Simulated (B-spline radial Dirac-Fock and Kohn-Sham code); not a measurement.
Core-hole lifetimes of Db⁴⁺

System: the Db⁴⁺ ion, [Rn] 5f14 6d1 (predicted ground configuration).

Model: a relativistic independent-particle model: LDA orbitals of the hole state, radiative multipoles to third order, Auger rates from the Coulomb interaction with a continuum orbital, Dirac-Fock energies. Program: a B-spline atomic structure program.

Partial widths are in eV. Coster-Kronig decay leaves a hole in the same principal shell; its rates are the weakest part of the model, often 1.5 to 2.5 times too large and more for N holes. Holes without an open Auger channel, or with an unreliable SCF state, are not listed.

```tsv
hole	radiative	Auger	Coster-Kronig	total	fluorescence yield	lifetime (fs)
K (1s)	153	2.74	0	156	0.982	0.00422
L1 (2s)	4.96	2.45	11.4	18.8	0.264	0.0350
L2 (2p1/2)	8.19	3.18	2.53	13.9	0.589	0.0474
L3 (2p3/2)	6.62	5.37	0	12.0	0.552	0.0549
M1 (3s)	0.275	1.99	19.2	21.5	0.0128	0.0306
M2 (3p1/2)	0.274	2.06	15.0	17.3	0.0158	0.0380
M3 (3p3/2)	0.309	3.28	9.79	13.4	0.0231	0.0492
M4 (3d3/2)	0.441	4.55	0.582	5.58	0.0791	0.118
M5 (3d5/2)	0.399	4.94	0	5.34	0.0747	0.123
N1 (4s)	0.0212	0.728	13.2	14.0	0.00152	0.0472
N2 (4p1/2)	0.0242	0.778	12.7	13.6	0.00179	0.0486
N3 (4p3/2)	0.0154	0.928	9.50	10.4	0.00147	0.0630
N4 (4d3/2)	0.0115	1.09	4.71	5.81	0.00197	0.113
N5 (4d5/2)	0.00905	1.24	5.29	6.53	0.00139	0.101
N6 (4f5/2)	0.000399	1.15	0	1.15	0.000347	0.572
N7 (4f7/2)	0.000346	1.23	0	1.23	0.000282	0.536
```

Values without a named source are computed, but for edge energies of neutral atoms, which are taken from tables.
